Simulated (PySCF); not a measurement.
## NMR data sheet: C5H6N2

```
Formula                               : C5H6N2
SMILES                                : Nc1cccnc1
Point group of the computed structure : C1
Degrees of unsaturation               : 4
Carbon signals                        : 5
Proton signals                        : 5
```

Numbering as in the mapped SMILES `[NH2:1][c:2]1[cH:3][cH:4][cH:5][n:6][cH:7]1`; H(Xn) means a hydrogen on atom n.

[PySCF 2.14.0 with density-fitted response routines: GFN2-xTB structure; σ from GIAO-PBE0/pcSseg-1; in vacuum; one computed conformer; no relativistic terms; rapidly exchanging positions averaged]

Shifts are taken against calculated references (same method and geometry level): TMS for $^{1}$H and $^{13}$C; NH3 for $^{15}$N.

| carbon | δC, type | δH (multiplicity) | HMBC from (2–3 bonds) | span of the C tensor (ppm) |
| --- | --- | --- | --- | --- |
| C2 | 147.0, C | – | H(C7), H(C4), H(C3) | 213 |
| C3 | 122.8, CH | 6.94 (d) | H(C7), H(C5), H(C4) | 195 |
| C4 | 128.5, CH | 7.18 (m) | H(C5), H(C3) | 232 |
| C5 | 144.1, CH | 8.24 (d) | H(C7), H(C4), H(C3) | 207 |
| C7 | 139.6, CH | 8.29 (s) | H(C5), H(C3) | 177 |

Other nuclei:
```tsv
atoms	nucleus	environment	δ (ppm)	σ (ppm)
H(N1)	$^{1}$H	hydrogen on an aniline-type nitrogen	3.36	28.36
N6	$^{15}$N	pyridine-type ring nitrogen	363.8	-96.1
N1	$^{15}$N	aniline-type nitrogen	69.9	197.8
```

- Carbon types of the structure: 1 × C, 4 × CH, leaving 2 H on heteroatoms.
- δC 147.0: aromatic carbon bearing nitrogen; an ipso carbon deshielded by its heteroatom.
- δC 144.1, 139.6: aromatic CH next to a ring nitrogen.
- δC 128.5, 122.8: aromatic CH.
- δH 8.29, 8.24: hydrogen on an aromatic CH next to a ring nitrogen; ring current plus the neighbouring ring nitrogen.
- δH 3.36: hydrogen on an aniline-type nitrogen; exchangeable; this is the value without hydrogen bonding to other molecules.

OH and NH positions are those of a molecule without intermolecular hydrogen bonds; in solution they move with solvent, concentration and temperature, and exchange usually removes their couplings. Shifts are as computed. Against solution values, carbons near 30 ppm lie about +3 ppm off and those near 130 ppm about +5 ppm. Of 246 compounds with measured shifts, 49 miss one by over three times the rms of a fit or turn the order of signals round; such compounds aren't used in these exercises. Experimental scales use liquid or dissolved standards, which lie at an offset from isolated NH3 (liquid NH3: subtract about 20 ppm). Unscaled 15N shifts of sp2 nitrogen come out 20 to 40 ppm too high even then. Multiplicities follow the n + 1 count of equivalent neighbours, as no J values were calculated; m marks all less simple cases, F and P coupling included.

Run time: the PBE0/pcSseg-1 NMR shielding run behind this (13 atoms in its input) needed 15 s on one thread (processor not recorded).
